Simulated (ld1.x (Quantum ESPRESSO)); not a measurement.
**Au: excitation energies, all-electron against TM**

gold, norm-conserving Troullier–Martins (Kleinman–Bylander form), made with ld1.x (Quantum ESPRESSO) 7.5 (PBE, scalar-relativistic). Core [Kr] 4d10 4f14, reference 5s2 5p6 5d10 6s1 6p0. Waves: 5s (bound): rc 1.60 bohr; 5p (bound): rc 1.10 bohr; 5d (bound): rc 2.10 bohr. Local part: all-electron potential smoothed inside 1.85 bohr (lloc = -2). Core correction: Bessel-smoothed model core inside 1.00 bohr.

Occupied shells without a wave of their own: 6s. They enter only through the test configuration that unscreens the potential, and ld1.x also counts them in the model core charge.

Energies are relative to the spin-unpolarised reference configuration 5s2 5p6 5d10 6s1 6p0; without spin polarisation the order of configurations can differ from experiment.

ld1.x takes every shell without a wave as core, so the model core holds the 6s electrons as well and exchange and correlation see them twice. This cancels in the reference configuration, but the file is broken for other ones, and its errors say nothing about a proper core correction.

```tsv
valence configuration	charge	ΔE all-electron (eV)	error AE − PS (meV)
5s2 5p6 5d10 6s0 6p0	+1	9.409	-175
5s2 5p6 5d9 6s0 6p0	+2	30.617	-344
5s2 5p6 5d8 6s0 6p0	+3	64.494	-578
5s2 5p6 5d9 6s1 6p1	0	7.497	-135
5s2 5p6 5d7 6s0 6p0	+4	112.206	-871
5s2 5p5 5d10 6s1 6p0	+1	66.105	-132
5s2 5p6 5d10 6s0.5 6p0	+0.5	3.773	-65
```

Levels in the configuration 5s2 5p6 5d8 6s0 6p0:

```json
{"level": "5s", "all-electron (eV)": "-144.655", "pseudo (eV)": "-145.071"}
{"level": "5p", "all-electron (eV)": "-95.680", "pseudo (eV)": "-95.989"}
{"level": "5d", "all-electron (eV)": "-40.628", "pseudo (eV)": "-40.882"}
```

Cost: the run behind this took 2.2 s on one thread (processor not recorded).
